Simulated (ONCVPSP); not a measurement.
## copper: ONCV pseudisation with PBE, scalar-relativistic reference atom.

```
Element                 : copper
Generator               : ONCVPSP 4.0.1
Type                    : optimised norm-conserving Vanderbilt (ONCV)
Functional              : PBE
Relativity              : scalar-relativistic
Frozen core             : [Ne] 3s2
Valence charge          : 17
Reference configuration : 3p6 3d9 (charge +2)
Partial waves           : s scattering state at 0.03 Ha: rc 1.05 bohr, ncon 4, nbas 8, qcut 5.6 1/bohr, 1 projector; 3p: rc 1.15 bohr, ncon 4, nbas 7, qcut 13.1 1/bohr, 2 projectors, debl 2.7 Ha; 3d: rc 0.85 bohr, ncon 5, nbas 10, qcut 22.1 1/bohr, 3 projectors, debl 0.3 Ha; f scattering state at 0.11 Ha: rc 1.15 bohr, ncon 4, nbas 7, qcut 9.2 1/bohr, 2 projectors, debl 2.1 Ha
Local potential         : polynomial inside 0.60 bohr (lpopt 5, dvloc0 0 Ha)
Core correction         : Teter function, fcfact 3, rcfact 1.6
```

Task: Does this generation succeed?

Result: No. ONCVPSP 4.0.1 stopped with "ERROR pspot: first pseudo wave function has node, program will stop": the optimised pseudo-wave of the first projector has a node, so the radial equation cannot be inverted for a potential. It happened in the s channel.

Run time: the ONCVPSP run behind this lasted 0.75 s of wall time on one thread (processor not recorded).
